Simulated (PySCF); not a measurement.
At(81+) (astatine, charge +81): Hartree-Fock from Schrödinger to Dirac-Coulomb-Breit

Occupied: 1s1/2, 2s1/2. Hartree-Fock calculated with PySCF 2.14 in an uncontracted even-tempered set (18 s from 25 bohr⁻², ratio 2.3; 16 p from 30 bohr⁻², ratio 2.3), Gaussian nucleus throughout. NR is non-relativistic, sf-X2C the spin-free one-electron X2C Hamiltonian, X2C adds the bare one-electron spin-orbit term, X2C-SNSO screens it by Boettger's factors, DC is four-component Dirac-Coulomb, and the Gaunt and Breit terms are added at first order (total energies over the DC spinors, levels after relaxing the spinors in that mean field). QED terms are absent. Levels marked empty are virtual spinors of this ion.

```csv
Hamiltonian,E (hartree)
NR,-8897.6756
sf-X2C,-10006.3722
X2C,-10006.3722
X2C-SNSO,-10006.3722
DC,-10012.5879
DC+Gaunt,-10000.9631
DC+Breit,-10001.2283
```

| level (eV) | NR | sf-X2C | X2C | X2C-SNSO | DC | DC+Gaunt | DC+Breit |
| --- | --- | --- | --- | --- | --- | --- | --- |
| 1s1/2 | -95945.8 | -107128.1 | -107128.1 | -107128.1 | -107275.8 | -106997.8 | -107001.2 |
| 2s1/2 | -23318.6 | -26775.4 | -26775.4 | -26775.4 | -26794.8 | -26760.0 | -26763.6 |
| 2p1/2 (empty) | -22833.4 | -24065.8 | -26179.4 | -26116.7 | -26141.2 | -26078.2 | -26085.9 |
| 2p3/2 (empty) | -22833.4 | -24065.8 | -23292.3 | -23309.0 | -23313.1 | -23281.3 | -23289.3 |
| 3s1/2 (empty) | -10112.9 | -11276.7 | -11276.7 | -11276.7 | -11282.0 | -11272.4 | -11273.9 |

Task: How large are the two-electron picture-change error of X2C and the Breit correction in the total energy?

Result: X2C-1e lies 6.2157 hartree above Dirac-Coulomb; Gaunt adds 11.6248 and the full Breit term 11.3596 hartree.

```csv
interval (eV),X2C,X2C-SNSO,DC,DC+Gaunt,DC+Breit
2p3/2 − 2p1/2,2887,2808,2828,2797,2797
```

Weight of the small component: 1s1/2 0.107, 2s1/2 0.0265, 2p1/2 0.0262, 2p3/2 0.0233, 3s1/2 0.0111.

Koopmans' value for the highest occupied level at DC+Breit: 26763.6 eV, against an ionisation energy of 26730 ± 160 eV (theoretical estimate listed by NIST; NIST Atomic Spectra Database, ionization energies); the former lacks relaxation, correlation, QED and recoil.

The whole ladder took 96 s of wall time on 1 thread of Intel(R) Xeon(R) Platinum 8488C (shared host), launched as `OMP_NUM_THREADS=1 python relrun2.py TASK.json OUT` (a driver that calls PySCF for each Hamiltonian).
